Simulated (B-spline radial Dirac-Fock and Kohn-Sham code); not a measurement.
# Elastic scattering of 37.6 keV electrons by the free actinium atom

Model: relativistic (Dirac) partial waves in the static field of the Dirac-Fock atom with Furness-McCarthy exchange, without polarisation or absorption potentials. Program: a radial finite-basis atomic code.

```
θ (°)  dσ/dΩ (a₀²/sr)  Sherman function
    5            8.29             0.000
   10            1.02             0.000
   15           0.289            -0.002
   20           0.121            -0.005
   25          0.0589            -0.003
   30          0.0320             0.005
   35          0.0191             0.021
   40          0.0122             0.044
   45         0.00828             0.070
   50         0.00590             0.092
   55         0.00439             0.104
   60         0.00339             0.101
   65         0.00271             0.081
   70         0.00223             0.044
   75         0.00189            -0.009
   80         0.00164            -0.073
   85         0.00145            -0.142
   90         0.00131            -0.210
   95         0.00121            -0.274
  100         0.00113            -0.328
  105         0.00108            -0.370
  110         0.00103            -0.398
  115         0.00100            -0.414
  120        0.000983            -0.417
  125        0.000969            -0.410
  130        0.000960            -0.393
  135        0.000955            -0.369
  140        0.000952            -0.338
  145        0.000952            -0.303
  150        0.000952            -0.264
  155        0.000954            -0.223
  160        0.000956            -0.180
  165        0.000957            -0.136
  170        0.000959            -0.091
  175        0.000959            -0.046
```

The total elastic cross section is 2.06 a₀², the first transport cross section 0.0277 a₀² and the second, weighted with (3/2) sin²θ, 0.0531 a₀². The mean deflection is ⟨1 − cos θ⟩ = 0.0134, and 0.31 % of the collisions scatter beyond 90°.

On this grid of angles the cross section has a minimum near 145°.

Values without a named source are computed, but for edge energies of neutral atoms, which are taken from tables.
